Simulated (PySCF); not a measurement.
Ga(Me)2(SH) (C2H7GaS), SMILES [Ga]([CH3])([SH])[CH3]. Atoms are numbered in the order given.

```xyz
11

Ga    -0.2416     0.1951    -0.0699
C     -2.0317    -0.6164    -0.2756
H     -2.0237    -1.6881    -0.0296
H     -2.3771    -0.4987    -1.3161
H     -2.7624    -0.1076     0.3737
C      0.2034     2.1165    -0.2274
H      1.2809     2.2776    -0.3792
H     -0.0943     2.6357     0.6992
H     -0.3487     2.5802    -1.0601
S      1.3999    -1.2455     0.4039
H      2.3855    -0.3187     0.4356
```
Charge 0, spin multiplicity 1.

Geometry optimised at B3LYP-D3(BJ)/def2-SVP. The structure was generated by enumeration; whether it is a known compound was not checked. Other conformers were not sampled.

Calculation: PBE/def2-TZVP (PySCF).

Atomic charges (e):

```
atom  meta-Löwdin    IAO  Löwdin  Mulliken
----  -----------  -----  ------  --------
Ga1          0.52   0.70    0.04      0.38
C2          -0.57  -0.73   -0.51     -0.52
H3           0.13   0.16    0.13      0.15
H4           0.13   0.16    0.14      0.14
H5           0.13   0.16    0.13      0.14
C6          -0.57  -0.73   -0.51     -0.50
H7           0.13   0.16    0.13      0.14
H8           0.14   0.16    0.14      0.14
H9           0.13   0.16    0.13      0.14
S10         -0.29  -0.30    0.11     -0.34
H11          0.11   0.10    0.06      0.15
```
